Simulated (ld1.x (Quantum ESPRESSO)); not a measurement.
Np (Z = 93): one change to an RRKJ potential, before and after

neptunium (Np), norm-conserving RRKJ (Kleinman–Bylander form), made with ld1.x (Quantum ESPRESSO) 7.5 (LDA (PZ), scalar-relativistic). Core [Rn], reference 5f4 6d1 7s2 7p0. Waves: 7p (bound, empty): rc 4.00 bohr; 6d (bound): rc 4.20 bohr; 5f (bound): rc 1.30 bohr; 7s (bound): rc 3.05 bohr. Local part: the s channel. Core correction: none.

Change: type TM semilocal; local potential the d channel.

Cutoffs: the cutoffs (Ry, on a coarse ladder) from which the occupation-weighted sum of valence levels, in a spherical-Bessel basis at the reference potential, stays within 10 and 1 mRy of its value at 400 Ry; they do not see the model core or the augmentation charge, which bear on the density cutoff. Errors are all-electron minus pseudo energies relative to the spin-unpolarised reference configuration.

Task: Predict the effect on cutoff, ghosts and configuration errors.

Result: The potential gets harder (100 Ry and 110 Ry → 120 Ry and 140 Ry); of the 9 tests that both files solve, the error grows in 4 and shrinks in 2 by more than 15 % and 0.3 meV (median size 69.4 → 88.7 meV); the range in which the f phases agree widens (upper end 0.3 → at the end of the scan); neither file shows a bound ghost. A semilocal file is local in each channel, so a ghost entry of none says nothing of the separable form that plane-wave codes build from it.

| quantity | base | changed |
| --- | --- | --- |
| cutoff, loose | 100 Ry | 120 Ry |
| cutoff, tight | 110 Ry | 140 Ry |
| loose cutoff by channel (10 mRy a level) | d 8 Ry, f 90 Ry, s 6 Ry | s 6 Ry, f 110 Ry, d 8 Ry |
| bound ghosts | none | none |
| error for 5f4 6d1 7s1 7p0, meV [ΔE 7.05 eV] | +7.0 | +9.6 |
| error for 5f4 6d1 7s0 7p0, meV [ΔE 19.60 eV] | +69 | +89 |
| error for 5f4 6d0 7s0 7p0, meV [ΔE 38.18 eV] | +458 | +440 |
| error for 5f4 6d0 7s2 7p1, meV [ΔE 1.64 eV] | +29 | +19 |
| error for 5f3 6d0 7s0 7p0, meV [ΔE 72.63 eV] | -527 | -208 |
| error for 5f4 6d1 7s0 7p1, meV [ΔE 11.29 eV] | +24 | +42 |
| error for 5f4 6d1 7s1 7p1, meV [ΔE 3.38 eV] | -0.1 | +3.1 |
| error for 5f4 6d1 7s2 7p0 (spin-polarised), meV [ΔE -2.26 eV] | +5775 | +5826 |
| error for 5f4 6d1 7s1 7p0 (spin-polarised), meV [ΔE 4.20 eV] | +6248 | +6297 |
| s: phases at 4.53 bohr within 0.05 rad from the reference energy up to (Ry; the scan ends near 5) | 0.8 | 0.8 |
| p: phases at 4.53 bohr within 0.05 rad from the reference energy up to (Ry; the scan ends near 5) | n/a | n/a |
| d: phases at 4.53 bohr within 0.05 rad from the reference energy up to (Ry; the scan ends near 5) | 0.6 | 0.7 |
| f: phases at 4.53 bohr within 0.05 rad from the reference energy up to (Ry; the scan ends near 5) | 0.3 | to the end of the scan |

Time and hardware: of two timed runs behind this, the shorter took 2.6 s of wall time and the longer 3.8 s, on one thread (processor not recorded).
